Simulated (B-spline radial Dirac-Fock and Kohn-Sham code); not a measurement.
# Ra⁴⁺: non-radiative channels of the 2s vacancy

System: the Ra⁴⁺ ion, [Xe] 4f14 5d10 6s2 6p4.

Input file task.json (cfg lists n, l and occupation; rrms is the nuclear radius in fm):

```json
{"items": [{
  "Z": 88,
  "q": 4,
  "cfg": [[1, 0, 2], [2, 0, 2], [2, 1, 6], [3, 0, 2], [3, 1, 6], [3, 2, 10], [4, 0, 2], [4, 1, 6], [4, 2, 10], [4, 3, 14], [5, 0, 2], [5, 1, 6], [5, 2, 10], [6, 0, 2], [6, 1, 4]],
  "A": 226,
  "rrms": 5.7211,
  "do": ["binding", "quiet", "decay"],
  "holes": ["K", "L1", "L2", "L3", "M1", "M2", "M3", "M4", "M5", "N1", "N2", "N3", "N4", "N5", "N6", "N7"]
}]}
```

Run with: `python xray_run.py task.json out`

The computed values come from a radial B-spline solver: a relativistic independent-particle model: LDA orbitals of the hole state, radiative multipoles to third order, Auger rates from the Coulomb interaction with a continuum orbital, Dirac-Fock energies. Kinetic energies are configuration averages from the vacuum level; the two-hole energies are estimated from single-hole states.

```csv
transition,kinetic energy (eV),width (meV),share (%)
L1-L2N4,15.46,78.5,0.6
L1-L2N5,49.22,96.0,0.7
L1-L3M4,363.8,3440,25.6
L1-L2N6,377.1,203,1.5
L1-L2N7,385.7,270,2.0
L1-L2O1,421.6,74.0,0.6
L1-L3M5,516.5,4300,32.1
L1-L3N1,2477.2,252,1.9
L1-L3N2,2626.5,102,0.8
L1-L3N3,2811.8,130,1.0
L1-L3N4,3053.9,483,3.6
L1-L3N5,3089.8,579,4.3
L1-L3N6,3416.0,351,2.6
L1-L3N7,3424.7,428,3.2
L1-L3O4,3651.9,81.6,0.6
L1-L3O5,3658.2,96.1,0.7
L1-M1M1,9440.5,74.6,0.6
L1-M1M2,9793.3,155,1.2
L1-M1M3,10497.2,235,1.8
L1-M1M4,11022.0,177,1.3
L1-M1M5,11166.4,218,1.6
L1-M2M5,11499.6,84.5,0.6
L1-M4M5,12734.7,302,2.3
L1-M5M5,12880.9,79.1,0.6
```

Coster-Kronig rates are the weakest part of this model and often come out 1.5 to 2.5 times too large. The listed channels hold 92 % of the non-radiative rate. Summed by principal shells, of 13.4 eV in all: LLM 57.7 %, LLN 22.1 %, LMM 10.3 %, LMN 4.4 %, LLO 3.6 %, LMO 0.8 %.
